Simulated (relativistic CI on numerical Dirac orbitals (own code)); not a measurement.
## Line list: Electric-dipole lines, Db XXXVII

These numbers are calculated, not measured: Dirac-Coulomb-Breit CI, orbitals from a KLI potential per configuration, model QED, unscaled Slater integrals (own radial code, finite nucleus).

Configurations in the expansion (outside the closed core [Kr] 4d10 4f14): 5s2 5p6 5d, 5s2 5p6 5f, 5s2 5p5 5d2, 5s2 5p6 5g, 5s2 5p6 6s, 5s2 5p5 5d 5f, 5s 5p6 5d2, 5s2 5p6 6p, 5s2 5p5 5d 5g, 5s 5p6 5d 5f, 5s2 5p6 6d, 5s2 5p5 5d 6s, 5s 5p6 5d 5g, 5s2 5p6 6f, 5s2 5p5 5d 6p, 5s2 5p6 7s, 5s2 5p6 7p, 5s2 5p6 6g, 5s 5p6 5f 6s, 5p6 5d3, 5p5 5d4, 5p5 5d3 5f, 5p6 5d 5f2, 5p6 5f3, 5p5 5d2 5f2, 5p6 5f2 5g, 5p6 5f2 6s, 5p5 5d 5f3, 5s 5p6 5f2, 5s 5p5 5f3. Double excitations out of closed p, d and f shells are left out; levels of such configurations are missing from the list, as are those of other unlisted configurations, and high levels can miss mixing partners. These lack a partner that the ground configuration has and come out too high: 5s2 5p5 5d 5g, 5s2 5p5 5d 6s, 5s2 5p5 5d 6p, 5s2 5p6 6p, 5s2 5p6 6d.

```csv
λ vac (nm),Lower,Upper,A (s⁻¹),E lower (10³ cm⁻¹),E upper (10³ cm⁻¹)
2.9637,5s2 5p6 5d 2D_5/2 [2],5s2 5p5 5d 6s 2D°_5/2 [148],2.39e+12,224.4,3598.6
2.9833,5s2 5p6 5d 2D_3/2 [1],5s2 5p5 5d 6s 2D°_3/2 [133],3.09e+12,0.0,3352.0
2.9851,5s2 5p6 5d 2D_3/2 [1],5s2 5p5 5d 6s 2F°_5/2 [132],2.59e+12,0.0,3350.0
3.0054,5s2 5p6 5d 2D_5/2 [2],5s2 5p5 5d 6s 2F°_7/2 [141],2.46e+12,224.4,3551.8
3.8108,5s2 5p6 5d 2D_3/2 [1],5s2 5p5 5d2 2D°_3/2 [38],7.96e+12,0.0,2624.1
3.8378,5s2 5p6 5d 2D_5/2 [2],5s2 5p5 5d2 2P°_3/2 [50],5.10e+12,224.4,2830.1
3.8493,5s2 5p6 5d 2D_3/2 [1],5s2 5p5 5d2 2P°_1/2 [37],5.32e+12,0.0,2597.9
3.8494,5s2 5p6 5d 2D_5/2 [2],5s2 5p5 5d2 2F°_7/2 [48],5.33e+12,224.4,2822.3
3.8661,5s2 5p6 5d 2D_5/2 [2],5s2 5p5 5d2 2D°_5/2 [46],5.55e+12,224.4,2811.0
4.0255,5s2 5p6 5d 2D_3/2 [1],5s2 5p5 5d2 4G°_5/2 [35],1.63e+12,0.0,2484.2
4.5006,5s2 5p5 5d2 4D°_3/2 [3],5s 5p6 5d2 4F_3/2 [134],2.02e+12,1131.5,3353.4
4.5124,5s2 5p5 5d2 4F°_5/2 [5],5s 5p6 5d2 4F_5/2 [137],1.36e+12,1155.2,3371.4
4.5264,5s2 5p5 5d2 2H°_11/2 [13],5s 5p6 5d2 2G_9/2 [147],1.91e+12,1384.9,3594.1
4.5315,5s2 5p5 5d2 2G°_7/2 [6],5s 5p6 5d2 4F_5/2 [137],2.21e+12,1164.6,3371.4
4.5485,5s2 5p5 5d2 4G°_9/2 [9],5s 5p6 5d2 4F_7/2 [142],2.05e+12,1357.3,3555.8
4.5614,5s2 5p5 5d2 4G°_11/2 [23],5s 5p6 5d2 4F_9/2 [163],1.96e+12,1580.7,3773.0
5.5542,5s2 5p6 5d 2D_3/2 [1],5s2 5p6 5f 2F°_5/2 [32],7.82e+11,0.0,1800.4
5.6486,5s2 5p5 5d2 4F°_5/2 [5],5s2 5p5 5d 5f 4D_7/2 [66],1.01e+12,1155.2,2925.6
5.6809,5s2 5p5 5d2 4F°_5/2 [5],5s2 5p5 5d 5f 2G_7/2 [62],7.33e+11,1155.2,2915.5
5.6847,5s2 5p6 5d 2D_3/2 [1],5s2 5p6 5f 2F°_5/2 [30],2.21e+12,0.0,1759.1
5.6977,5s2 5p5 5d2 2G°_7/2 [6],5s2 5p5 5d 5f 2H_9/2 [64],1.46e+12,1164.6,2919.7
5.7237,5s2 5p5 5d2 2H°_9/2 [43],5s2 5p5 5d 5f 2H_11/2 [246],2.04e+12,2719.7,4466.8
5.7333,5s2 5p5 5d2 4D°_3/2 [3],5s2 5p5 5d 5f 4F_5/2 [56],1.36e+12,1131.5,2875.7
5.7559,5s2 5p5 5d2 4G°_9/2 [9],5s2 5p5 5d 5f 4G_11/2 [90],7.93e+11,1357.3,3094.7
5.7697,5s2 5p5 5d2 2G°_9/2 [19],5s2 5p5 5d 5f 4G_11/2 [109],1.70e+12,1436.4,3169.6
5.7701,5s2 5p5 5d2 2G°_7/2 [14],5s2 5p5 5d 5f 2G_9/2 [97],1.22e+12,1390.5,3123.5
5.7771,5s2 5p5 5d2 2H°_11/2 [13],5s2 5p5 5d 5f 4H_13/2 [96],1.81e+12,1384.9,3115.9
5.7850,5s2 5p5 5d2 2P°_3/2 [7],5s2 5p5 5d 5f 2D_5/2 [71],1.18e+12,1214.6,2943.2
5.7955,5s2 5p5 5d2 4D°_1/2 [4],5s2 5p5 5d 5f 4F_3/2 [55],1.33e+12,1139.7,2865.2
5.8106,5s2 5p5 5d2 4G°_9/2 [9],5s2 5p5 5d 5f 2H_11/2 [87],6.40e+11,1357.3,3078.3
5.8195,5s2 5p5 5d2 4F°_7/2 [10],5s2 5p5 5d 5f 4G_9/2 [88],8.16e+11,1361.8,3080.1
6.1227,5s2 5p5 5d2 4F°_9/2 [26],5s2 5p5 5d 5f 2H_11/2 [119],1.77e+12,1611.9,3245.1
6.1540,5s2 5p5 5d2 4G°_11/2 [23],5s2 5p5 5d 5f 2I_13/2 [113],1.95e+12,1580.7,3205.6
6.2534,5s2 5p6 5d 2D_5/2 [2],5s2 5p6 5f 2F°_7/2 [33],1.78e+12,224.4,1823.6
6.3452,5s2 5p6 5d 2D_5/2 [2],5s2 5p6 5f 2F°_5/2 [32],1.58e+12,224.4,1800.4
6.3681,5s2 5p6 5f 2F°_5/2 [30],5s2 5p5 5d 5f 2F_7/2 [127],1.97e+12,1759.1,3329.4
6.3969,5s2 5p6 5d 2D_3/2 [1],5s2 5p5 5d2 2P°_1/2 [22],1.71e+12,0.0,1563.3
6.4150,5s2 5p6 5f 2F°_5/2 [32],5s2 5p5 5d 5f 2G_7/2 [135],1.95e+12,1800.4,3359.3
6.4608,5s2 5p5 5d2 4D°_5/2 [8],5s2 5p5 5d 5f 4D_7/2 [57],6.65e+11,1337.0,2884.8
6.4683,5s2 5p5 5d2 4G°_9/2 [9],5s2 5p5 5d 5f 2H_11/2 [60],6.03e+11,1357.3,2903.3
6.4704,5s2 5p6 5d 2D_5/2 [2],5s2 5p5 5d2 2P°_3/2 [31],1.52e+12,224.4,1769.9
6.4958,5s2 5p6 5f 2F°_7/2 [33],5s2 5p5 5d 5f 2G_9/2 [136],3.11e+12,1823.6,3363.0
6.5161,5s2 5p6 5d 2D_5/2 [2],5s2 5p6 5f 2F°_5/2 [30],5.61e+11,224.4,1759.1
6.5666,5s2 5p6 5d 2D_3/2 [1],5s2 5p5 5d2 2D°_3/2 [21],1.43e+12,0.0,1522.9
6.7200,5s2 5p6 5d 2D_3/2 [1],5s2 5p5 5d2 2F°_5/2 [20],5.75e+11,0.0,1488.1
```

Terms are leading LS components. Brackets give the number of a level in order of energy, since labels repeat. The list gives strong lines, with weight on those to low levels, without lines whose two gauges differ by over a factor of 2.5, among the lowest 400 of 7543 levels, so that lines to higher ones, which can be the strongest, are missing. Levels whose partners in the same complex of configurations lie outside the list can be far off, and so can their lines. Rates are taken at the computed energies, electric ones in the length gauge.

At this charge energies of transitions that change n are usually good to better than 1 %, and those within a shell (Δn = 0) to a few per cent.

LS names give the leading component of a level, which can be under half, so a name can repeat, a term be missing and a line seem to break the LS rules.

Cost: the run behind this took 11 s of wall time on one thread of AMD EPYC 7B13 (Zen 3). The host was shared with other jobs.
